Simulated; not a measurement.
Born–Oppenheimer molecular dynamics of AsBF2H4 (8 atoms, charge 0, multiplicity 1). It starts at the highest image of a converged band, a first-order saddle point between two minima.

Level of theory: RKS B3LYP/def2-SVP.

```json
{"ensemble": "NVE (velocity Verlet)", "time step": "0.5 fs", "steps asked": "200", "starting velocities drawn for": "100 K", "seed": "11643"}
```

First frame:

```xyz
8
Properties=species:S:1:pos:R:3
B -0.758 -0.427 -0.396
H 0.237 -1.146 -0.992
F -1.451 -1.269 0.399
F -1.397 0.265 -1.362
H 0.549 -0.388 -0.322
As 0.248 1.097 0.963
H 1.258 0.207 1.690
H 1.312 1.662 0.018
```

Question: What does the run give?

Answer: The run went to its last step.

```
steps done                                               : 200
time covered                                             : 100 fs
mean temperature over the second half                    : 1391 K
spread of the potential energy over the second half      : 24.7 meV per atom
mean potential energy of the second half above the start : -125.2 meV per atom
```

The conserved energy stayed within 0.037 meV per atom of its start (net change 0.0019 meV per atom), so the integration is sound. The system heated up, since it started high on the potential surface and ran downhill. A run of 0.1 ps of so small a system gives no equilibrium averages. The orbitals stay closed-shell, which can raise the energy where a bond breaks towards radicals; this wasn't checked here.

Question: What happens to the structure?

Answer: The step under study would form B1–As6, H2–H5 and break B1–H2, H5–As6. These pairs go: B1–As6 2.28 → 2.05 Å, H2–H5 1.06 → 0.77 Å, B1–H2 1.36 → 7.77 Å, H5–As6 1.99 → 9.65 Å. In the last frame they stand as after the step (other bonds may differ from the relaxed reactants and products). Also parted: B1–H5 1.31 → 8.45 Å. It ends as AsBF2H2 + H2. Pairs count as bonded within 1.25 times the sum of covalent radii (0.12 Å more for H–H). Another seed would give other details.

Question: How do temperature and energy run in time?

Answer: 
```tsv
time (fs)	T (K)	potential energy less start (eV)	conserved less start (meV/atom)
0.0	100	0.000	0.00
5.0	55	0.035	0.02
10.0	61	0.030	0.02
15.0	193	-0.072	0.02
20.0	557	-0.354	0.02
25.0	1200	-0.854	-0.03
30.0	1600	-1.164	-0.02
35.0	1682	-1.227	-0.01
40.0	1623	-1.181	-0.02
45.0	1367	-0.982	0.01
50.0	1156	-0.819	0.02
55.0	1127	-0.797	0.01
60.0	1278	-0.913	0.01
65.0	1527	-1.107	0.01
70.0	1765	-1.291	-0.01
75.0	1821	-1.335	-0.02
80.0	1606	-1.168	0.01
85.0	1316	-0.943	0.00
90.0	1111	-0.784	0.01
95.0	1144	-0.810	0.02
100.0	1366	-0.982	0.00
```

The run took 6.8 min on 2 threads of Arm Neoverse V1, on a shared host, peak memory 0.2 GiB.
